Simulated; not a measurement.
Valence configurations of Es II (all share [Rn]). Method: Dirac Kohn-Sham, PBE, spin-unpolarised, spherical densities, finite nucleus; open shells fill j = l - 1/2 first; Fermi nuclear charge, rms radius 5.85 fm (estimated from 0.836 A^(1/3) + 0.57 fm); computed with a radial shooting solver on a logarithmic mesh with Libxc functionals. Energies are relative to 5f11 7s1; eigenvalues in eV.

5f11 7s1: E (eV) 0.000; e(5f5/2) -11.973; e(5f7/2) -10.194; e(7s1/2) -9.445
5f11.5 7s0.5: E (eV) 0.081; e(5f5/2) -9.426; e(5f7/2) -7.700; e(7s1/2) -8.737
5f10.5 7s1.5: E (eV) 0.862; e(5f5/2) -14.730; e(5f7/2) -12.899; e(7s1/2) -10.171
5f12: E (eV) 0.995; e(5f5/2) -7.169; e(5f7/2) -5.495
5f11 7s0.5 7p0.5: E (eV) 1.746; e(5f5/2) -12.555; e(5f7/2) -10.775; e(7p1/2) -6.283; e(7s1/2) -9.798
5f10.5 7s1 7p0.5: E (eV) 2.724; e(5f5/2) -15.302; e(5f7/2) -13.469; e(7p1/2) -6.761; e(7s1/2) -10.507
5f11 7p1: E (eV) 3.513; e(5f5/2) -13.127; e(5f7/2) -11.345; e(7p1/2) -6.588
5f10.5 6d1 7p0.5: E (eV) 5.111; e(5f5/2) -13.933; e(5f7/2) -12.106; e(6d3/2) -7.393; e(7p1/2) -6.321
5f10 6d0.5 7s1 7p0.5: E (eV) 5.691; e(5f5/2) -17.415; e(5f7/2) -15.533; e(6d3/2) -8.887; e(7p1/2) -6.984; e(7s1/2) -10.871
5f10 7s1 7p1: E (eV) 6.737; e(5f5/2) -18.755; e(5f7/2) -16.869; e(7p1/2) -7.501; e(7s1/2) -11.523

NIST lists [Rn] 5f11 7s1 as the ground configuration; this level of theory agrees among the configurations tried. The energies are those of spherical spin-averaged densities, not of single terms.

Time and hardware: 10 timed runs behind this needed 0.22 to 0.26 s of wall time each (median 0.24 s), on one thread (processor not recorded).
